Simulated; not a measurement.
Results of a calculation; reference values are marked as such.
Species: the curium ion Cm+. Configuration: [Rn] 5f7 7s2 (the NIST ground configuration).

Code: a radial shooting solver on a logarithmic mesh with Libxc functionals. Model: Dirac Kohn-Sham, PBE, spin-unpolarised, spherical densities, point nucleus; open shells fill j = l - 1/2 first.

Energy parts (hartree):
| part | energy |
|---|---|
| total | -31366.3414 |
| kinetic | 39504.7882 |
| electron-nucleus | -81937.3704 |
| Hartree | 11584.5989 |
| exchange-correlation | -518.3582 |

Orbitals (lengths in bohr, moments of r in powers of bohr; <r^-3> diverges for s and p1/2; r(90%) holds 90 % of the orbital's charge):
orbital,occ.,eigenvalue (hartree),r(90%),<r^-3>,<r^4>
1s1/2,2,-4727.790,0.0238,-,1.549e-07
2s1/2,2,-897.7510,0.0839,-,0.00002057
2p1/2,2,-866.4656,0.0724,-,0.00001163
2p3/2,4,-692.1040,0.0868,41290,0.00002369
3s1/2,2,-229.9724,0.204,-,0.0007309
3p1/2,2,-215.8238,0.196,-,0.0006160
3p3/2,4,-175.1930,0.223,10440,0.001033
3d3/2,4,-153.3203,0.199,1865,0.0006462
3d5/2,6,-145.2927,0.206,1398,0.0007470
4s1/2,2,-60.33355,0.427,-,0.01452
4p1/2,2,-53.89283,0.429,-,0.01464
4p3/2,4,-43.07234,0.482,2820,0.02327
4d3/2,4,-32.98457,0.486,477.4,0.02380
4d5/2,6,-31.02682,0.502,347.8,0.02696
4f5/2,6,-17.74531,0.501,88.17,0.02669
4f7/2,8,-17.21677,0.509,82.04,0.02833
5s1/2,2,-13.94449,0.865,-,0.2481
5p1/2,2,-11.36836,0.903,-,0.2925
5p3/2,4,-8.67676,1.02,698.1,0.4697
5d3/2,4,-4.93078,1.15,99.74,0.7562
5d5/2,6,-4.52963,1.19,71.46,0.8699
6s1/2,2,-2.32642,1.91,-,5.892
6p1/2,2,-1.56537,2.16,-,9.483
6p3/2,4,-1.12668,2.53,107.4,17.78
5f5/2,6,-0.54519,1.94,9.013,6.978
5f7/2,1,-0.49407,2.01,8.122,8.174
7s1/2,2,-0.38543,5.01,-,271.9

The highest occupied level is 7s1/2 at -10.488 eV. Summed over all electrons, <r^2> = 78.49 bohr^2, which gives a Langevin (diamagnetic) susceptibility term of -62.2 x 10^-6 cm^3/mol. For comparison, the ionisation energy in NIST's Atomic Spectra Database is 12.4 eV (semi-empirical). In exact Kohn-Sham theory the highest level is minus the ionisation energy, but local and semilocal functionals leave it too shallow, through self-interaction and a potential that decays too fast; potentials with the right tail come closer.

Beside tabulated values, note that spin-unpolarised runs miss the spin-polarisation part of the exchange energy of open shells.

Cost: the run behind this took 0.26 s on one thread (processor not recorded).
